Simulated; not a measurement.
Values are calculated unless marked as measured or tabulated.
Q: The darmstadtium ion Ds94+, 16 electrons, occupied as [Ne] 3s2 3p4. Level of theory: Dirac Kohn-Sham, PBE, spin-unpolarised, spherical densities, point nucleus; open shells are shared between the two j in proportion to 2j + 1 (a radial shooting solver on a logarithmic mesh with Libxc functionals). Some entries of the table are withheld. Estimate them.

orbital,occ.,eigenvalue (Ry),r(max) (bohr),<r> (bohr)
1s1/2,2,-14220.27,0.005463,0.01007
2s1/2,2,-3423.305,0.03550,0.04113
2p1/2,2,(1),0.02352,(2)
2p3/2,4,(3),0.03507,(4)
3s1/2,2,-1346.690,0.09927,(5)
3p1/2,1.33333,-1318.392,0.09036,0.09614
3p3/2,2.66667,-1116.715,0.1106,0.1158
3d3/2,0,(6),0.08255,0.09765
3d5/2,0,(7),0.08750,0.1031
4s1/2,0,-703.0700,0.2021,0.1997

A: 
(1) 2p1/2 eigenvalue (Ry): -3344.372
(2) 2p1/2 <r> (bohr): 0.03220
(3) 2p3/2 eigenvalue (Ry): -2608.821
(4) 2p3/2 <r> (bohr): 0.04497
(5) 3s1/2 <r> (bohr): 0.1042
(6) 3d3/2 eigenvalue (Ry): -1087.346
(7) 3d5/2 eigenvalue (Ry): -1049.505

The calculation behind this took 0.13 s (wall time) on one thread (processor not recorded).
